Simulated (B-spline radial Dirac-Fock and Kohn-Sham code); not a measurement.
**Bh⁶⁸⁺: scattering cross sections and density moments**

System: bohrium as Bh⁶⁸⁺, [Kr] 4d3 (predicted ground configuration).

These are calculated numbers from a B-spline atomic structure program; the model is configuration-average Dirac-Fock orbitals.

```
Sum of ⟨r⟩                          : 5.122 bohr
Sum of ⟨r²⟩                         : 1.045 bohr²
Sum of ⟨1/r⟩                        : 899.20 per bohr
Langevin diamagnetic susceptibility : -0.828 × 10⁻⁶ cm³/mol
Lamb shielding (α²/3)Σ⟨1/r⟩         : 15960 ppm
```

Coherent scattering is the Thomson cross section weighted by f₀², without anomalous dispersion; incoherent scattering is Klein-Nishina weighted by S. The Lamb formula is the non-relativistic shielding expression. Electron correlation is left out. A dash stands where the photon energy is too low for the impulse approximation behind that column.

| hν (keV) | coherent (b) | incoherent (b) | incoherent per electron (b) |
| --- | --- | --- | --- |
| 1 | 1011 | – | – |
| 2 | 1007 | – | – |
| 5 | 980.3 | – | – |
| 8.0478 | 933.9 | – | – |
| 17.4793 | 726.2 | – | – |
| 20 | 668.9 | – | – |
| 100 | 104.4 | 11.78 | 0.302 |
| 1000 | 1.939 | 7.933 | 0.203 |

Incoherent scattering overtakes coherent scattering between 100 and 1000 keV.
